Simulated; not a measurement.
Reactions of FGe₂H₅O, SMILES `[OH][GeH]([F])[GeH3]`.

Computed with an electronic-structure code on PBE0-D4/def2-TZVP structures; ΔE is electronic, products minus reactants. CBS: MP2 limit from def2 TZ/QZ plus the TZ coupled-cluster correction, frozen cores. This one scheme is used for every species, atoms too. Functionals use def2-TZVPP. No spin–orbit coupling; open shells (•) take unrestricted orbitals. Spin–orbit coupling would lower the free atoms: a little for F. Bonds to Ge are less sure, by a few kJ/mol each and by 10 to 20 or more in all where they break to atoms, as the def2 sets lack core-valence functions. Scalar relativity is left out up to krypton. Each species was taken in one conformer, which may not be the lowest.

```tsv
reaction	B2PLYP (kJ/mol)	CCSD(T)/CBS(def2) (kJ/mol)
`[OH][GeH]([F])[GeH3]` + GeH₄ → `[OH][GeH]([GeH3])[GeH3]` + H–F	54	39
`[OH][GeH]([F])[GeH3]` + `CNCOC` → `C[O][GeH]([OH])[F]` + `CN[CH2][GeH3]`	-42	-47
`[OH][GeH]([F])[GeH3]` + H₂ → `[OH][GeH2][GeH3]` + H–F	62	54
`[OH][GeH]([F])[GeH3]` → F• + `[OH][GeH][GeH3]`•	537	556
`[OH][GeH]([F])[GeH3]` → `[F][GeH3]` + `[OH][GeH]`	140	151
`[OH][GeH]([F])[GeH3]` + CH₄ → `[CH3][GeH]([F])[GeH3]` + H₂O	58	47
`[OH][GeH]([F])[GeH3]` + H₂ → `[OH][GeH2][F]` + GeH₄	4	9
`[OH][GeH]([F])[GeH3]` + H₂O → `[OH][GeH]([OH])[F]` + GeH₄	-27	-20
`[OH][GeH]([F])[GeH3]` → `[OH][GeH2][F]` + `[GeH2]`	189	198
`[OH][GeH]([F])[GeH3]` + `[SiH3]S[SiH2]S` → `[OH][GeH]([F])[S][SiH3]` + `S[SiH2][GeH3]`	17	17
```

Largest T1 diagnostic: 0.016, for `[OH][GeH]`.

Wall times of runs on species here (2 to 14 atoms): PBE0-D4/def2-TZVPP single point (21 runs), 0.05 to 28 s each; PBE0-D4/def2-TZVP vibrational analysis (15 runs), 0.15 s to 4.4 min each. They ran on 2 to 4 threads of various AMD EPYC, Arm Neoverse and Intel Xeon processors (where recorded). Some hosts were shared, and the program was a development build.
